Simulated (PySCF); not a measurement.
# Nuclear repulsion and electron count by hand

System: Si2, triplet, at a GFN2-xTB geometry. Level: PBE/aug-cc-pVDZ (PySCF). Sums are taken with unrounded values, so a last digit can differ.

Coordinates (Å):

```
atom        x        y         z
----  -------  -------  --------
Si1   0.00000  0.00000  -1.08706
Si2   0.00000  0.00000   1.08706
```

Problem. Work out the nuclear repulsion energy and the numbers of alpha and beta electrons.

Solution. In atomic units each pair adds Z_i Z_j / r_ij, with r in bohr (1 bohr = 0.529177 Å).
| pair | r (Å) | r (bohr) | Z_i Z_j | term (Eh) |
|---|---|---|---|---|
| Si1-Si2 | 2.1741 | 4.1085 | 196 | 47.7062 |
The sum is 47.7062 Eh; PySCF gives 47.7062 Eh. The atomic numbers add up to 28, so at charge +0 there are 28 electrons; multiplicity 3 means 2 unpaired, so 15 alpha and 13 beta.
